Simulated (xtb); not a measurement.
Cl3Lu, singlet, geometry from GFN2-xTB (such geometries of metal compounds can be far from the true shape). Base run: GFN1-xTB (xtb 6.7.1).

The xtb input:
```
$ xtb mol.xyz --gfn 1 --chrg 0 --uhf 0 --json

# file mol.xyz
4

Lu     0.11745897     0.35785999     0.22337050
Cl     1.81101761    -0.79670120    -0.87104379
Cl    -0.88627084    -1.35131577     1.43586369
Cl    -1.41531070     0.65342525    -1.49772024
```

Variants of this job, named by their change:

```csv
change,ΔE vs base (eV),SCF cycles,dipole (D)
base,0.00,9,8.85
charge = 1; multiplicity = 4,20.01,13,-
charge = 1; multiplicity = 2,15.34,14,-
charge = 0; multiplicity = 5,11.67,10,2.42
charge = -1; multiplicity = 2,-6.58,8,-
charge = 0; multiplicity = 3,4.45,9,6.24
```

All states are at the same geometry, so the differences are vertical. In GFN-xTB differences between charges lack an empirical shift and aren't ionisation energies, and spin states lack spin polarisation.
